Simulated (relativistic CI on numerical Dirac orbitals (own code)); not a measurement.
Charge states of plutonium

These numbers are calculated, not measured: Dirac-Coulomb-Breit CI, separate exchange-only KLI orbitals for each configuration, a model potential for QED, valence Slater integrals scaled by 0.9 (own radial code, finite nucleus).

Each species is treated in one configuration, given outside its closed core. Radial values are for the open shell of highest l, unscaled and averaged over j; ζ includes the Breit term. Labels give the leading LS character, summed over repeated terms.

```csv
Ion,Configuration,Its lowest level,LS weight (%),Next level,E (cm⁻¹),⟨r⟩ (bohr),⟨r²⟩ (bohr²),ζ (cm⁻¹)
Pu25+,4f14 5d,2D_3/2,100,2D_5/2,104200,0.7287,0.596,41590
Pu26+,4f14,1S_0,100,,,,,
Pu27+,4d10 4f14 5s2 5p5,2P°_3/2,100,2P°_1/2,621490,0.6552,0.4801,414200
Pu28+,4d10 4f14 5s2 5p4,3P_2,69,1S_0,44812,0.6507,0.4736,421500
Pu29+,4d10 4f14 5s2 5p3,J = 3/2 (mixed),48,4S°_3/2,609590,0.6462,0.4672,428800
Pu30+,4d10 4f14 5s2 5p2,3P_0,69,3P_1,625600,0.6419,0.4609,436200
Pu31+,4d10 4f14 5s2 5p,2P°_1/2,100,2P°_3/2,665630,0.6375,0.4547,443600
Pu32+,4d10 4f14 5s2,1S_0,100,,,,,
Pu33+,4d10 4f14 5s,2S_1/2,100,,,0.5836,0.3798,
Pu34+,4d10 4f14,1S_0,100,,,,,
Pu35+,4d10 4f13,2F°_7/2,100,2F°_5/2,106290,0.3217,0.119,30290
Pu36+,4d10 4f12,3H_6,95,3F_4,12985,0.3184,0.1164,31010
Pu37+,4d10 4f11,4I°_15/2,82,J = 9/2 (mixed),34955,0.3152,0.114,31750
Pu38+,4d10 4f10,5I_8,58,J = 5 (mixed),47012,0.3122,0.1116,32500
Pu39+,4d10 4f9,J = 15/2 (mixed),39,J = 9/2 (mixed),30319,0.3091,0.1093,33260
Pu40+,4d10 4f8,J = 6 (mixed),33,J = 4 (mixed),13107,0.3062,0.1071,34040
Pu41+,4d10 4f7,J = 7/2 (mixed),23,J = 7/2 (mixed),74132,0.3033,0.105,34830
Pu42+,4d10 4f6,J = 0 (mixed),41,5D_1,91341,0.3005,0.1029,35630
Pu43+,4d10 4f5,J = 5/2 (mixed),36,J = 7/2 (mixed),94554,0.2978,0.1009,36450
Pu44+,4d10 4f4,J = 4 (mixed),45,J = 2 (mixed),46006,0.2951,0.09902,37280
Pu45+,4d10 4f3,4I°_9/2,62,J = 3/2 (mixed),59500,0.2925,0.09717,38130
Pu46+,4d10 4f2,?,?,?,?,?,?,?
Pu47+,4d10 4f,2F°_5/2,100,2F°_7/2,139970,0.2874,0.09365,39860
Pu48+,4d10,1S_0,100,,,,,
```

Question: Fill in the row of Pu46+.

Answer: Its lowest level 3H_4; LS weight (%) 80; Next level 3F_2; E (cm⁻¹) 36252; ⟨r⟩ (bohr) 0.2899; ⟨r²⟩ (bohr²) 0.09539; ζ (cm⁻¹) 38980.

Cost: 24 timed runs behind this needed 0.09 to 0.24 s of wall time each (median 0.17 s), on one thread (processor not recorded).
